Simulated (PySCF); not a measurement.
Compound: C2H8SSi.
Z-matrix (Å and degrees, GFN2-xTB geometry), rows numbered from 1:
```
C 
Si  1  1.8864
S   2  2.1490  1  106.50
C   3  1.8186  2   99.77  1   179.96
H   1  1.0847  2  110.52  3  -179.72
H   1  1.0858  2  111.23  3    60.24
H   1  1.0858  2  111.26  3   -59.67
H   2  1.4639  1  112.78  3  -117.59
H   2  1.4641  1  112.81  3   117.61
H   4  1.0855  3  109.69  2   -60.88
H   4  1.0848  3  106.88  2   179.86
H   4  1.0855  3  109.63  2    60.60
```

The closed-shell SCF was solved with PySCF and density fitting under several settings on one GFN2-xTB geometry (grid level 2 and gas phase unless stated).

```
                                settings  basis functions  SCF cycles     E (Eh)  HOMO (eV)  LUMO (eV)  dipole (D)
                           PBE0/pcSseg-1              122          12  -768.3356      -6.68       0.35        1.37
                          PBE0/def2-SVPD              155          12  -768.1119      -6.68       0.08        1.18
BLYP/pcSseg-1, energy threshold 1e-11 Eh              122          12  -768.6391      -5.27      -0.37        1.19
```

Estimate the rows for these settings: (1) BP86/aug-cc-pVDZ, energy threshold 1e-07 Eh; (2) WP04/ANO-RCC-VDZP, IEF-PCM acetonitrile; (3) wB97X/cc-pVTZ.

| settings | basis functions | SCF cycles | E (Eh) | HOMO (eV) | LUMO (eV) | dipole (D) |
| --- | --- | --- | --- | --- | --- | --- |
| BP86/aug-cc-pVDZ, energy threshold 1e-07 Eh | 172 | 8 | -768.8082 | -5.55 | -0.84 | 1.08 |
| WP04/ANO-RCC-VDZP, IEF-PCM acetonitrile | 104 | 12 | -777.8059 | -7.78 | -1.38 | 1.55 |
| wB97X/cc-pVTZ | 240 | 12 | -768.7719 | -9.01 | 2.31 | 1.17 |

Over all rows, what range does the HOMO–LUMO gap span?

From 4.71 eV (BP86/aug-cc-pVDZ, energy threshold 1e-07 Eh) to 11.32 eV (wB97X/cc-pVTZ). The functional of the narrowest has no exact exchange, that of the widest range-separated exact exchange.

And the dipole moment?

From 1.08 D (BP86/aug-cc-pVDZ, energy threshold 1e-07 Eh) to 1.55 D (WP04/ANO-RCC-VDZP, IEF-PCM acetonitrile); the largest is 1.44 times the smallest, and the median is 1.19 D.

Compare two rows with the functional PBE0: PBE0/pcSseg-1 and PBE0/def2-SVPD. Which energy is lower, and by how much?

PBE0/pcSseg-1 (122 functions) lies 0.2237 Eh or 140 kcal/mol below PBE0/def2-SVPD (155 functions). The smaller set gives the lower energy; the two sets aren't nested, so the variational bound doesn't order them by size.

Cycle counts include a coarse-grid stage where the run had one. WP04 was designed for NMR shieldings or shifts; total energies of different functionals aren't comparable. ANO-RCC sets were contracted for a scalar-relativistic Hamiltonian, but ran non-relativistically here. Geometry: GFN2-xTB, one conformer.

Wall-clock times with 12 atoms in the input: PBE0/pcSseg-1 NMR shielding, 9.1 s; TDDFT PBE0/def2-SVPD, 12 s; BLYP/pcSseg-1 NMR shielding, 12 s; WP04/ANO-RCC-VDZP NMR shielding, 15 s; BP86/aug-cc-pVDZ indirect spin-spin coupling, 17 s; wB97X/cc-pVTZ NMR shielding, 33 s. They ran on one thread of Arm Neoverse V2. The times give a sense of scale, and aren't a controlled comparison. The hosts were shared, so the times are rough.
